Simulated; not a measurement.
Calculated with an electronic-structure code (gas phase, PBE0-D4/def2-TZVP geometries, no zero-point term in ΔE). CBS: MP2 limit from def2 TZ/QZ plus the TZ coupled-cluster correction, frozen cores. DFT in def2-TZVPP. For Ge outer-core shells are correlated without core-valence functions, which leaves a few kJ/mol of doubt a bond. Scalar relativity is left out up to krypton. One conformer a species, not always the lowest.

`C#[C][Ge]([CH3])([F])[F]` + `CCCS` → `[CH3][Ge]([CH3])([F])[F]` + `C#CCCS`  (formal exchange of groups at a Ge–C bond)

```json
{"level": "PBE-QIDH", "ΔE (kJ/mol)": "-11.3"}
{"level": "PBE0", "ΔE (kJ/mol)": "-16.0"}
{"level": "r2SCANh", "ΔE (kJ/mol)": "-14.3"}
{"level": "LC-ωPBE", "ΔE (kJ/mol)": "-16.0"}
```

Q: What does CCSD(T)/CBS give? (Best estimate.)

A: the program gave: -10.2 kJ/mol. The listed levels differ from it by -1.1, -5.8, -4.1, -5.8 kJ/mol.

Largest T1 diagnostic among the species: 0.012.

At CCSD(T), def2-SVP lies +10.8 kJ/mol from the extrapolated value and def2-TZVPP +5.7 kJ/mol. From BLYP to BHLYP (50 % exact exchange), in def2-TZVPP and without D4, ΔE moves by +3.0 kJ/mol.

CCSD(T)/CBS has its own doubt, a few kJ/mol and more with outer-core shells, so smaller differences from it don't rank the levels.

Wall times of runs on species here (10 to 12 atoms): LC-wPBE/def2-TZVPP single point (3 runs), 2.3 to 2.6 s each; CCSD(T)/def2-TZVPP single point (4 runs), 98 s to 5 min each. They ran on 4 threads of various Arm Neoverse and Intel Xeon processors (where recorded). Some hosts were shared, and the program was a development build.
